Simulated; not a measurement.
The gradient vanishes at this geometry of [PH3]+ (point group D3h).

```xyz
4

P      0.0000     0.0000     0.0000
H     -0.6951     0.0000     1.2038
H     -0.6951     0.0000    -1.2038
H      1.3900     0.0000     0.0000
```
Charge +1, spin multiplicity 2.

Problem. Is this stationary point a minimum or a saddle point for frozen-core MP2/def2-TZVP, unrestricted? Give the evidence from the Hessian.

Solution. First-order saddle, 693i cm⁻¹. Harmonic wavenumbers (cm⁻¹): 693i, 1055, 1055, 2561, 2653, 2653. The lowest imaginary mode moves mainly H2, H3, H4. Stepping along it and relaxing lowers the energy by 14.16 kJ/mol: the bonds are kept, in a shape that is pyramidal, angles summing to 339° (that point against this one: another conformation or arrangement), and the point group is then C3v (minimum). At the final point <S²> of the reference = 0.76.
